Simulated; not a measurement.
Program: an electronic-structure code.

Input file:

```yaml
crystal:
  periodic: [false, false, false]
  atoms:
    - { symbol: C, position_ang: [-0.563249, 0.855463, -1.516495] }
    - { symbol: Si, position_ang: [0.419876, -0.467061, -0.651532] }
    - { symbol: S, position_ang: [2.033811, 0.198426, 0.553635] }
    - { symbol: Al, position_ang: [0.54565, -0.528718, 2.045487] }
    - { symbol: I, position_ang: [-1.021509, 1.139801, 3.028714] }
    - { symbol: H, position_ang: [-1.424964, 0.420833, -2.04593] }
    - { symbol: H, position_ang: [0.073833, 1.373365, -2.25015] }
    - { symbol: H, position_ang: [-0.922966, 1.596788, -0.787408] }
    - { symbol: H, position_ang: [0.751117, -1.626923, -1.525481] }
    - { symbol: H, position_ang: [-0.510029, -1.077025, 0.44207] }
    - { symbol: H, position_ang: [0.683831, -1.94195, 2.727691] }
basis:
  gaussian: { orbitals: def2-SVP }
hamiltonian:
  xc: pbe0
neb:
  order_check: false
  images: 3
  f_tol: 0.05
  max_iterations: 8
  climbing: false
  final_atoms:
    - { symbol: C, position_ang: [-0.74779042, 0.91857212, -1.40376822] }
    - { symbol: Si, position_ang: [-0.09495797, -0.86904639, -1.18782702] }
    - { symbol: S, position_ang: [1.84021102, -0.16596137, 0.02239503] }
    - { symbol: Al, position_ang: [0.21698833, -0.6767604, 1.61525738] }
    - { symbol: I, position_ang: [-0.64012463, 1.37527792, 2.72745077] }
    - { symbol: H, position_ang: [-1.80687173, 0.84855459, -1.70691182] }
    - { symbol: H, position_ang: [-0.20259821, 1.37423103, -2.24780188] }
    - { symbol: H, position_ang: [-0.68822372, 1.60133215, -0.54192924] }
    - { symbol: H, position_ang: [2.48664006, -1.35483074, 0.04697608] }
    - { symbol: H, position_ang: [-0.83910139, -1.10384885, 0.29509043] }
    - { symbol: H, position_ang: [6.54122966, 3.99547894, 8.40166951] }
  initial_path: idpp
```

Launched with:

```bash
$ dft run input.yaml --threads 2 --pin off --max-ram 3072MiB --backend cpu --events-out ev --progress --plain --runs-dir out
```

What happens when this is run, and what is wrong with the input?

One atom of the last end point was typed 6 Å (or 6 cell lengths) along each axis away from where it belongs. The program accepted the input, but its numbers aren't properties of this system. The calculation hadn't finished when its time ran out.

```
NEB end point (image 0): max|allowed force component| = 8.600e-3 eV/Å (the criterion of neb.relax_end_points is 1.000e-2)
WARN: NEB end point (image 4): max|allowed force component| = 2.392e-1 eV/Å (the criterion of neb.relax_end_points is 1.000e-2). That is over neb.f_tol: it is no minimum, so the barrier can be far off. Relax it first
NEB iter   1: max|band force component| = 3.437e0 eV/Å  barrier→ = 9.0325 eV  barrier← = 1.7405 eV  Δτ_max = 0.2000 Å  (262 SCF iters)
NEB iter   2: max|band force component| = 1.896e0 eV/Å  barrier→ = 7.9498 eV  barrier← = 0.6578 eV  Δτ_max = 0.2000 Å  (102 SCF iters)
NEB iter   3: max|band force component| = 3.719e0 eV/Å  barrier→ = 7.5457 eV  barrier← = 0.2537 eV  Δτ_max = 0.1021 Å  (100 SCF iters)
NEB iter   4: max|band force component| = 1.090e0 eV/Å  barrier→ = 7.2920 eV  barrier← = 0.0000 eV  Δτ_max = 0.1983 Å  (104 SCF iters)
NEB iter   5: max|band force component| = 1.217e0 eV/Å  barrier→ = 7.2920 eV  barrier← = 0.0000 eV  Δτ_max = 0.2000 Å  (100 SCF iters)
NEB iter   6: max|band force component| = 1.130e0 eV/Å  barrier→ = 7.2920 eV  barrier← = 0.0000 eV  Δτ_max = 0.2000 Å  (101 SCF iters)
NEB iter   7: max|band force component| = 7.360e-1 eV/Å  barrier→ = 7.2920 eV  barrier← = 0.0000 eV  Δτ_max = 0.2000 Å  (98 SCF iters)
Error: SIGTERM received: run cancelled behind 236 evaluations of the mean field
```

Time and hardware: the PBE0/def2-SVP path search behind this (11 atoms in its input) was stopped at its time limit after 90 s of wall time on 2 threads of AMD EPYC 7R13 (Zen 3), with a peak memory of 0.37 GiB. The host was shared with other jobs. The program was a development build.
